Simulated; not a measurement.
Results of a calculation; reference values are marked as such.
Md LXVII, configuration [Ar] 3d10 4s2 4p5.

Code: a radial shooting solver on a logarithmic mesh with Libxc functionals. Model: scalar-relativistic Kohn-Sham, exchange-only LDA, spin-polarised, spherical densities, point nucleus; open shells are filled with parallel spins first (spin-orbit coupling, left out, can overturn this in heavy ions).

Energy parts (eV):
| part | energy |
|---|---|
| total | -865688.92 |
| kinetic | 1093494.58 |
| electron-nucleus | -2086789.29 |
| Hartree | 137618.24 |
| exchange | -10012.45 |

Orbitals (lengths in bohr, moments of r in powers of bohr; <r^-3> diverges for s and p1/2):
orbital  occ.  eigenvalue (eV)  <r^-3>      <r^2>       <r^4>
1s up       1        -150771.1       -  0.0001978   1.161e-07
1s down     1        -150769.2       -  0.0001978   1.161e-07
2s up       1        -32598.06       -   0.002912  0.00001504
2s down     1        -32596.89       -   0.002912  0.00001504
2p up       3        -26848.89   71720   0.002765  0.00001533
2p down     3        -26847.37   71720   0.002765  0.00001533
3s up       1        -11365.65       -    0.01825   0.0004996
3s down     1        -11364.04       -    0.01825   0.0004994
3p up       3        -9785.080   18790    0.02021   0.0006311
3p down     3        -9783.291   18800    0.02021   0.0006307
3d up       5        -8670.961    1907    0.01675   0.0004762
3d down     5        -8669.328    1907    0.01674   0.0004757
4s up       1        -5484.612       -    0.07101    0.006998
4s down     1        -5478.832       -    0.07100    0.006998
4p up       3        -4899.233    6707    0.08038    0.009058
4p down     2        -4893.374    6707    0.08039    0.009062

The highest occupied level is 4p down at -4893.4 eV. The density falls to 0.001 e/bohr^3 at r = 0.70 bohr. For comparison, the ionisation energy in NIST's Atomic Spectra Database is 4800 eV (theoretical). In exact Kohn-Sham theory the highest level is minus the ionisation energy, but local and semilocal functionals leave it too shallow, through self-interaction and a potential that decays too fast; potentials with the right tail come closer.

Time and hardware: the run behind this took 0.17 s (wall time) on one thread (processor not recorded).
